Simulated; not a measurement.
## Worked example: the barrier

An elementary step of CH₈N₂Si, closed shell (CH₈N₂Si ([CH3][NH][SiH2][NH2]) → CH₅NSi ([CH3][N][SiH2]) + NH₃ (still joined by a long Si–N bond); bonds formed: N2–H5; bonds broken: N3–H5; bonds weakened to dative contacts: Si1–N2). “Start” is the structure reached by relaxing down from the saddle towards the reactants; PBE0-D4/def2-TZVP structures. The saddle:

Si1  (0.091, 0.751, 0.800)
N2  (1.582, -0.360, 0.935)
N3  (-0.337, -0.202, -0.469)
C4  (-1.399, -0.293, -1.420)
H5  (0.976, -0.779, 0.027)
H6  (0.636, 2.140, 0.658)
H7  (-0.582, 0.705, 2.137)
H8  (1.650, -0.982, 1.732)
H9  (2.492, 0.024, 0.711)
H10  (-1.409, 0.536, -2.143)
H11  (-1.302, -1.213, -2.007)
H12  (-2.398, -0.325, -0.960)
(Å)

Program: an electronic-structure code. Basis: def2-TZVPP and def2-QZVPP. Cores are frozen in the correlated methods.

Energies in eV:

| quantity | saddle | start |
| --- | --- | --- |
| Hartree–Fock, triple zeta (X = 3) | -11983.31527 | -11986.19927 |
| Hartree–Fock, quadruple zeta (X = 4) | -11983.78144 | -11986.67227 |
| MP2 correlation, X = 3 | -20.58392 | -19.95799 |
| MP2 correlation, X = 4 | -21.99058 | -21.36318 |
| CCSD(T) correlation, X = 3 | -22.46554 | -21.90649 |

Problem. Work out the barrier at the basis limit: extrapolate Hartree–Fock as E(X) = E∞ + A exp(−7.88 √X) and the MP2 correlation as E(X) = E∞ + B X^−2.97 (the exponents that Neese and Valeev fitted for def2-TZVPP and QZVPP), then add CCSD(T) − MP2 in triple zeta.

Solution. Each step is linear, so take the differences first (saddle − start): Hartree–Fock 2.88400 (X = 3) and 2.89083 (X = 4); MP2 correlation -0.62593 and -0.62740; CCSD(T) correlation -0.55905.
Two points give E∞ = E(4) + w [E(4) − E(3)], with w = 1/(exp(7.88 (2 − √3)) − 1) = 0.1377 for Hartree–Fock and w = 1/((4/3)^2.97 − 1) = 0.7407 for the correlation.
Hartree–Fock: 2.89083 + 0.1377 × 0.00683 = 2.8918 eV.
MP2 correlation: -0.62740 + 0.7407 × (-0.00147) = -0.6285 eV.
CCSD(T) − MP2: -0.55905 − (-0.62593) = 0.0669 eV.
Sum: 2.8918 + (-0.6285) + 0.0669 = 2.3302 eV, or 53.74 kcal/mol. Plain CCSD(T) in triple zeta gives 2.3249 eV, so the larger basis shifts the result by 0.0053 eV.

The T1 diagnostic stays at or below 0.015.

Labels in which every atom is bracketed show which atoms are joined, not bond orders.

For scale, one of the runs: CCSD(T)/def2-TZVPP, 247 basis functions, launched by `dft run in.yaml --threads 4 --pin off --events-out ev --progress --plain --max-ram 9574MiB`. The run took 110 s on 4 CPU threads of an Arm Neoverse V2 (shared host), with 5.1 GiB of host memory at its peak.
